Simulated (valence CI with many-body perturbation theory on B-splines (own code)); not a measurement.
## Th LXXVII: key properties

Calculated by configuration interaction combined with many-body perturbation theory (CI+MBPT): four valence electrons over a frozen Dirac-Fock core [Ne], a basis of 11 s, 11 p, 10 d, 8 f, 5 g, 2 h functions for each j, with the one-electron correlation potential Σ1 (screened to all orders), the two-electron term Σ2, the three-electron term Σ3, Breit, model QED; selected single and double excitations, second order for the rest, scaled by the run's own slope (own B-spline code, finite nucleus).

No measured spectrum was set against this ion. As an estimate, large intervals hold to a few tenths of a per cent, small ones and those within an open d or f shell to about a per cent. Among the levels kept, up to 600 cm⁻¹ of a level comes from second order outside the variational space, and about a tenth of that is noise between levels of different J, which matters for small intervals.

Levels are named by their leading jj configuration (3d3/2^4 stands for four electrons in 3d with j = 3/2), which in mixed levels can hold well under half, so a name can repeat and another be missing.

Rates and lifetimes use the calculated energies. Strong lines usually hold to 10 to 20 %, long lifetimes can be off by a factor of two.

(1) What is the ground level?

(2) Where does the other parity begin?

(3) What is the ionisation energy?

(4) Name the longest-lived excited levels whose lifetime is computed, and their main decay.

(5) How well does LS coupling describe the low levels?

## Answers

(1) (3s^2 3p1/2^2) J=0, composition 68 % 3s2 3p2 3P + 32 % 3s2 3p2 1S.

(2) At (3s 3p1/2^2 3p3/2) J=2, 1156.0 eV.

(3) 10789 eV; NIST lists 10790 ± 110 eV (theoretical).

(4) (3s^2 3p1/2 3p3/2) J=2 at 931.8 eV lives 4.89 ns, mostly by E2 to (3s^2 3p1/2^2) J=0; (3s^2 3p1/2 3p3/2) J=1 at 920.6 eV lives 214 ps, mostly by M1 to (3s^2 3p1/2^2) J=0.

(5) Among the lowest 20 levels the leading LS term, summed over configurations, holds 58 % on average. For single configurations the figures are 54 % in LS and 92 % in jj coupling. Terms mix most in the J = 2 level at 1683.2 eV, where the leading one holds 26 %.

Run time: the run behind this took 3.5 min on one thread of Arm Neoverse N1. The host was shared with other jobs.
